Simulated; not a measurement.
Relaxation of BCl2Et (C2H5BCl2) with RKS r2SCAN-D4/def2-SVP.

```sh
$ dft run in.yaml --threads 4 --pin off --events-out ev --progress --plain --max-ram 3916MiB
```

```yaml
crystal:
  periodic: [false, false, false]
  atoms:
    - {symbol: B, position_ang: [0.600290, 1.135030, 0.574980]}
    - {symbol: Cl, position_ang: [2.318110, 1.154080, 0.563010]}
    - {symbol: Cl, position_ang: [-0.229420, 2.636000, 0.502200]}
    - {symbol: C, position_ang: [-0.197510, -0.241830, 0.586390]}
    - {symbol: C, position_ang: [-0.375140, -0.788910, -0.843530]}
    - {symbol: H, position_ang: [-1.188700, -0.123870, 1.027610]}
    - {symbol: H, position_ang: [0.331480, -0.998050, 1.169490]}
    - {symbol: H, position_ang: [-0.918050, -1.729740, -0.816770]}
    - {symbol: H, position_ang: [-0.933210, -0.083870, -1.454300]}
    - {symbol: H, position_ang: [0.592150, -0.958850, -1.309080]}
basis:
  gaussian: {orbitals: def2-SVP}
hamiltonian: {xc: r2scan, dispersion: d4}
scf: {omitted_lower_state_checks: [starts]}
output: {orbitals: {seedname: orbitals}}
relax: {f_tol: 0.02, max_steps: 100}
```

Hardware: 4 threads of Intel Xeon on a shared host. Wall time 37 s.

Positions (Å) and forces (eV/Å) at steps 1, 2, 3, 4, 5, 6, 7 of 7:

```xyz
10
step=1 energy=-27866.5726 eV
B     0.600    1.135    0.575   -0.862   -1.502    0.136
Cl    2.318    1.154    0.563    1.182   -0.058   -0.029
Cl   -0.229    2.636    0.502   -0.639    1.027   -0.073
C    -0.198   -0.242    0.586    0.310    0.485   -0.348
C    -0.375   -0.789   -0.844    0.137    0.327    0.530
H    -1.189   -0.124    1.028   -0.304    0.167    0.238
H     0.331   -0.998    1.169    0.265   -0.164    0.292
H    -0.918   -1.730   -0.817   -0.235   -0.422   -0.083
H    -0.933   -0.084   -1.454   -0.257    0.257   -0.364
H     0.592   -0.959   -1.309    0.402   -0.117   -0.299
10
step=2 energy=-27866.6352 eV
B     0.587    1.114    0.603   -0.434   -0.776   -0.255
Cl    2.324    1.120    0.527    0.595    0.030    0.062
Cl   -0.257    2.627    0.466   -0.272    0.543    0.039
C    -0.203   -0.248    0.604    0.133    0.221   -0.015
C    -0.366   -0.774   -0.840    0.038    0.105    0.242
H    -1.195   -0.113    1.058   -0.092    0.004    0.042
H     0.340   -0.996    1.201    0.046   -0.078    0.056
H    -0.912   -1.725   -0.843   -0.063   -0.112   -0.029
H    -0.926   -0.063   -1.461   -0.068    0.084   -0.080
H     0.609   -0.942   -1.315    0.116   -0.021   -0.061
10
step=3 energy=-27866.6261 eV rejected
B     0.583    1.106    0.524    0.087    0.164    0.714
Cl    2.354    1.124    0.593   -0.223    0.049   -0.208
Cl   -0.270    2.658    0.527    0.156   -0.172   -0.195
C    -0.200   -0.243    0.590    0.008    0.015   -0.215
C    -0.375   -0.788   -0.846   -0.086   -0.155   -0.022
H    -1.187   -0.087    1.063    0.099   -0.035   -0.100
H     0.361   -0.972    1.205   -0.064    0.072   -0.115
H    -0.923   -1.748   -0.840    0.059    0.100   -0.023
H    -0.944   -0.085   -1.481    0.055   -0.060    0.089
H     0.601   -0.964   -1.335   -0.090    0.023    0.074
10
step=4 energy=-27866.6547 eV
B     0.575    1.090    0.573    0.067    0.127    0.060
Cl    2.335    1.120    0.527    0.080   -0.032    0.002
Cl   -0.262    2.633    0.450   -0.068    0.064   -0.006
C    -0.204   -0.253    0.613   -0.075   -0.129    0.087
C    -0.365   -0.765   -0.828   -0.020   -0.071   -0.199
H    -1.200   -0.121    1.067    0.021    0.026    0.014
H     0.342   -1.006    1.207    0.008    0.030    0.007
H    -0.912   -1.720   -0.854   -0.005   -0.005    0.010
H    -0.923   -0.046   -1.450    0.011   -0.013    0.015
H     0.615   -0.930   -1.306   -0.019    0.004    0.010
10
step=5 energy=-27866.6568 eV
B     0.581    1.104    0.581    0.015    0.020   -0.033
Cl    2.345    1.131    0.550   -0.026   -0.009    0.004
Cl   -0.262    2.649    0.477    0.006   -0.030    0.005
C    -0.201   -0.248    0.600   -0.035   -0.059    0.016
C    -0.372   -0.781   -0.839    0.046    0.079   -0.005
H    -1.193   -0.110    1.061    0.007    0.006    0.001
H     0.348   -0.994    1.200    0.001    0.012    0.003
H    -0.922   -1.735   -0.850   -0.001    0.002    0.030
H    -0.930   -0.065   -1.463   -0.006   -0.012   -0.011
H     0.606   -0.950   -1.317   -0.007   -0.009   -0.010
10
step=6 energy=-27866.6569 eV
B     0.581    1.102    0.579   -0.012   -0.018    0.014
Cl    2.343    1.125    0.547    0.001   -0.001   -0.004
Cl   -0.263    2.645    0.478   -0.001    0.002   -0.004
C    -0.203   -0.250    0.602    0.042    0.077   -0.012
C    -0.368   -0.775   -0.840   -0.043   -0.077    0.039
H    -1.195   -0.109    1.062   -0.005   -0.009   -0.011
H     0.346   -0.994    1.203   -0.004   -0.010   -0.013
H    -0.916   -1.730   -0.842    0.007    0.008   -0.032
H    -0.932   -0.066   -1.467    0.002    0.018    0.014
H     0.607   -0.948   -1.321    0.012    0.011    0.010
10
step=7 energy=-27866.6573 eV
B     0.580    1.101    0.579    0.001    0.001    0.000
Cl    2.343    1.125    0.546    0.000    0.001    0.000
Cl   -0.263    2.645    0.473    0.001    0.001   -0.001
C    -0.202   -0.249    0.602    0.001    0.001    0.003
C    -0.370   -0.776   -0.838    0.000   -0.001   -0.001
H    -1.195   -0.111    1.062   -0.002    0.000    0.000
H     0.347   -0.995    1.202    0.000   -0.002    0.000
H    -0.917   -1.732   -0.847    0.000    0.000   -0.001
H    -0.931   -0.063   -1.462   -0.001    0.000    0.000
H     0.608   -0.945   -1.317    0.000    0.000    0.000
```
